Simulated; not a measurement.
Task: Isoelectronic series with 2 electrons, each ion in its NIST ground configuration. Method: scalar-relativistic Kohn-Sham, PBE, spin-polarised, spherical densities, finite nucleus; Fermi nuclear charge, rms radius of each element as measured or else 0.836 A^(1/3) + 0.57 fm; computed with a radial shooting solver on a logarithmic mesh with Libxc functionals. Total energies (hartree) and orbital eigenvalues (hartree):

| ion | configuration | E (hartree) | 1s |
|---|---|---|---|
| He | [He] | -2.89307 | -0.57931 |
| Ne8+ | [He] | -93.91468 | -41.75241 |
| Ar16+ | [He] | -314.03075 | -147.4325 |
| Fe24+ | [He] | -665.57267 | -318.7503 |
| Se32+ | [He] | -1152.36232 | -557.5784 |
| Mo40+ | [He] | -1779.93100 | -866.6387 |
| Ce56+ | [He] | -3490.2170 | -1711.642 |
| Dy64+ | [He] | -4596.3638 | -2259.155 |
| W72+ | [He] | -5892.0888 | -2900.996 |
| Pb80+ | [He] | -7401.1478 | -3648.896 |
| Th88+ | [He] | -9155.5254 | -4518.644 |
| Cf96+ | [He] | -11201.3541 | -5532.991 |

Estimate the row of Sn48+ ([He]).

Result: E (hartree) -2555.84837; 1s -1249.664.

Time and hardware: 13 timed runs behind this took 0.05 to 0.06 s of wall time each (median 0.05 s), on one thread (processor not recorded).
